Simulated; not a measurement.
Values are calculated unless marked as measured or tabulated.
Ba4+, configuration [Kr] 4d8 5s2 5p6 (not the ground configuration).

Code: a radial shooting solver on a logarithmic mesh with Libxc functionals. Model: Dirac Kohn-Sham, PBE, spin-unpolarised, spherical densities, point nucleus; open shells fill j = l - 1/2 first.

Energy parts (eV):
part                      energy
total                 -221222.77
kinetic                236212.85
electron-nucleus      -535100.41
Hartree                 82993.40
exchange-correlation    -5328.60

Orbitals (lengths in bohr, moments of r in powers of bohr; <r^-3> diverges for s and p1/2):
| orbital | occ. | eigenvalue (eV) | <r^4> | <r^2> | <r^-3> | <r> | small-component weight |
|---|---|---|---|---|---|---|---|
| 1s1/2 | 2 | -37294.08 | 2.074e-06 | 0.0008883 | - | 0.02558 | 4.28e-02 |
| 2s1/2 | 2 | -5947.743 | 0.0003457 | 0.01415 | - | 0.1093 | 9.24e-03 |
| 2p1/2 | 2 | -5606.083 | 0.0002188 | 0.01041 | - | 0.09193 | 9.27e-03 |
| 2p3/2 | 4 | -5224.368 | 0.0002685 | 0.01168 | 6294 | 0.09792 | 8.75e-03 |
| 3s1/2 | 2 | -1305.185 | 0.01434 | 0.09719 | - | 0.2914 | 2.80e-03 |
| 3p1/2 | 2 | -1161.972 | 0.01346 | 0.09198 | - | 0.2813 | 2.74e-03 |
| 3p3/2 | 4 | -1088.063 | 0.01573 | 0.09969 | 1249 | 0.2932 | 2.60e-03 |
| 3d3/2 | 4 | -837.2139 | 0.01230 | 0.08238 | 203.0 | 0.2641 | 2.48e-03 |
| 3d5/2 | 6 | -821.4433 | 0.01291 | 0.08458 | 185.9 | 0.2678 | 2.43e-03 |
| 4s1/2 | 2 | -301.7255 | 0.3639 | 0.5012 | - | 0.6667 | 8.63e-04 |
| 4p1/2 | 2 | -249.1618 | 0.4277 | 0.5363 | - | 0.6871 | 8.02e-04 |
| 4p3/2 | 4 | -233.2316 | 0.4943 | 0.5767 | 270.6 | 0.7127 | 7.58e-04 |
| 4d3/2 | 4 | -146.8932 | 0.7519 | 0.6848 | 36.75 | 0.7695 | 6.27e-04 |
| 4d5/2 | 4 | -144.0878 | 0.7864 | 0.7004 | 33.43 | 0.7783 | 6.15e-04 |
| 5s1/2 | 2 | -75.8411 | 9.313 | 2.558 | - | 1.513 | 2.18e-04 |
| 5p1/2 | 2 | -60.3165 | 13.65 | 3.069 | - | 1.654 | 1.84e-04 |
| 5p3/2 | 4 | -57.4755 | 15.66 | 3.290 | 48.28 | 1.713 | 1.73e-04 |

The highest occupied level is 5p3/2 at -57.475 eV. The density falls to 0.001 e/bohr^3 at r = 3.37 bohr. Summed over all electrons, <r^2> = 36.05 bohr^2, which gives a Langevin (diamagnetic) susceptibility term of -28.5 x 10^-6 cm^3/mol.

Run time: the run behind this needed 0.1 s of wall time on one thread (processor not recorded).
